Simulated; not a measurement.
`F[B]([ZnH])CCl` + `[SiH3]S` → `FB(CCl)[SiH2]S` + `[ZnH2]`  (formal exchange of groups at a B–Zn bond)

Isolated molecules relaxed with PBE0-D4/def2-TZVP; ΔE leaves out vibrations. CBS: MP2 limit from def2 TZ/QZ plus the TZ coupled-cluster correction, frozen cores. Functionals use def2-TZVPP. Scalar relativity is left out up to krypton. Each species was taken in one conformer, which may not be the lowest.

`F[B]([ZnH])CCl`:

```xyz
8

F     1.430   -0.163    1.377
B     0.460    0.133    0.513
Zn   -1.210    1.251    1.107
C     0.596   -0.537   -0.916
Cl   -0.673   -1.804   -0.734
H    -2.454    2.085    1.531
H     0.311    0.079   -1.767
H     1.541   -1.045   -1.111
```

`[SiH3]S`:

Z-matrix (Å, degrees):
```
Si
S 1 2.137
H 1 1.485 2 111.6
H 1 1.485 2 111.6 3 -122.0
H 1 1.482 2 104.8 3 119.0
H 2 1.344 1 94.7 3 60.9
```

`FB(CCl)[SiH2]S`:

```xyz
11

F    -0.471    0.270    2.265
B    -0.380    0.049    0.960
C    -0.913   -1.321    0.405
Cl    0.702   -2.129    0.354
Si    0.513    1.441   -0.228
S     0.623    0.774   -2.263
H    -1.299   -1.313   -0.612
H    -1.551   -1.899    1.071
H     1.846    1.833    0.304
H    -0.334    2.663   -0.294
H     1.263   -0.369   -1.960
```

`[ZnH2]`:

Cartesian coordinates in Å:
```
Zn 0.000 0.000 0.000
H -0.605 0.584 -1.295
H 0.605 -0.584 1.295
```

| level | ΔE (kJ/mol) | difference from CCSD(T)/CBS |
| --- | --- | --- |
| PBE-D4 | -10.7 | -6.5 |
| r2SCAN-D4 | -10.0 | -5.8 |
| PBE0-D4 | -11.2 | -7.0 |
| ωB97X-V | -8.0 | -3.8 |
| PBE | -3.8 | 0.4 |
| r2SCAN | -7.9 | -3.7 |
| PBE0 | -4.9 | -0.7 |
| HF/def2-TZVPP | 0.9 | 5.1 |
| MP2/def2-TZVPP | -5.1 | -0.9 |
| SCS-MP2/def2-TZVPP | -2.7 | 1.5 |
| CCSD/def2-TZVPP | -4.5 | -0.3 |
| CCSD(T)/def2-TZVPP | -6.1 | -1.9 |
| MP2/def2-QZVPP | -3.6 | 0.6 |
| SCS-MP2/def2-QZVPP | -1.3 | 2.9 |
| HF/CBS(def2) | 1.9 | 6.1 |
| MP2/CBS(def2) | -3.1 | 1.1 |
| CCSD(T)/CBS | -4.2 | 0 |

Largest T1 diagnostic among the species: 0.016.

The D4 term adds −10.8 kJ/mol with B3LYP and −6.3 kJ/mol with PBE0; it sums over pairs of atoms, weighted by their polarisabilities, and B3LYP, whose exchange is more repulsive, gets the larger term. In def2-TZVPP, CCSD(T) changes the Hartree–Fock value by −7.0 kJ/mol (the triples alone add −1.6 kJ/mol) and MP2 by −6.0 kJ/mol.

B3LYP here is the variant with VWN-RPA as its local correlation; programs differ in this.

Wall-clock times of runs on species here (3 to 11 atoms): PBE-D4/def2-TZVPP single point (4 runs), 0.85 to 3 s each; PBE0-D4/def2-TZVPP single point (4 runs), 0.75 to 4.3 s each; wB97X-V/def2-TZVPP single point (4 runs), 1.9 to 10 s each; MP2/def2-QZVPP single point (2 runs), 5.5 to 27 s each; PBE0-D4/def2-TZVP relaxation (4 runs), 3.4 to 53 s each; CCSD(T)/def2-TZVPP single point (2 runs), 8 s to 4.5 min each. They ran on 2 to 4 threads of Arm Neoverse V1 or Arm Neoverse V2 (where recorded). Some hosts were shared with other jobs. The program was a development build.
